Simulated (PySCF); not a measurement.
NICS in isomers of C5H7N3O.

Definitions: NICS(0) = −σiso at the ring centroid; NICS(1) = −σiso and NICS(1)zz = −σzz at ±1 Å along the ring normal z. Level: GIAO PBE0/pcSseg-1 (PySCF, non-relativistic, gas phase) on the GFN2-xTB geometries, one conformer each. Atom numbers follow the mapped SMILES.

Question: Order these rings by mean NICS(1)zz, lowest (most negative) first (ppm).
A. ring C4–N5–N6–C7–N8 in `[CH3:1][C:2](=[O:3])[c:4]1[n:5][n:6][cH:7][n:8]1[CH3:9]`
B. ring C2–N3–N4–C5–N8 in `[CH3:1][c:2]1[n:3][n:4][c:5]([CH:6]=[O:7])[n:8]1[CH3:9]`
C. ring C3–N4–N5–C6–N7–C8 in `[CH3:1][O:2][c:3]1[n:4][n:5][cH:6][n:7][c:8]1[CH3:9]`
D. ring N3–N4–N5–C6–C7 in `[CH3:1][CH2:2][n:3]1[n:4][n:5][cH:6][c:7]1[CH:8]=[O:9]`

Answer: D (-31.7), A (-30.3), B (-28.9), C (-24.6).

```json
{"SMILES": "CCn1nncc1C=O", "ring": "5-membered ring with 3 N; formal bonds all aromatic", "NICS(0)": "-12.1", "NICS(1)": "-12.9", "NICS(1)zz": "-31.7", "HOMA": "0.97", "rms pucker (Å)": "0.00", "ring atoms with four or more neighbours": "0"}
{"SMILES": "CC(=O)c1nncn1C", "ring": "5-membered ring with 3 N; formal bonds all aromatic", "NICS(0)": "-11.5", "NICS(1)": "-11.9", "NICS(1)zz": "-30.3", "HOMA": "0.94", "rms pucker (Å)": "0.00", "ring atoms with four or more neighbours": "0"}
{"SMILES": "Cc1nnc(C=O)n1C", "ring": "5-membered ring with 3 N; formal bonds all aromatic", "NICS(0)": "-10.7", "NICS(1)": "-11.6", "NICS(1)zz": "-28.9", "HOMA": "0.94", "rms pucker (Å)": "0.00", "ring atoms with four or more neighbours": "0"}
{"SMILES": "COc1nncnc1C", "ring": "6-membered ring with 3 N; formal bonds all aromatic", "NICS(0)": "-4.4", "NICS(1)": "-10.3", "NICS(1)zz": "-24.6", "HOMA": "0.92", "rms pucker (Å)": "0.00", "ring atoms with four or more neighbours": "0"}
```

NICS(0) gives the same order. The isotropic NICS(1) gives the same order. HOMA uses Krygowski's 1993 parameters. NICS(1) and NICS(1)zz are means over the two faces.

Cost: 4 timed runs behind this (PBE0/pcSseg-1 NMR shielding; inputs of 16 atoms) took 31 s to 1.9 min of wall time each, on one thread of various AMD EPYC and Arm Neoverse processors (where recorded). Some hosts were shared with other jobs, which can slow a run.
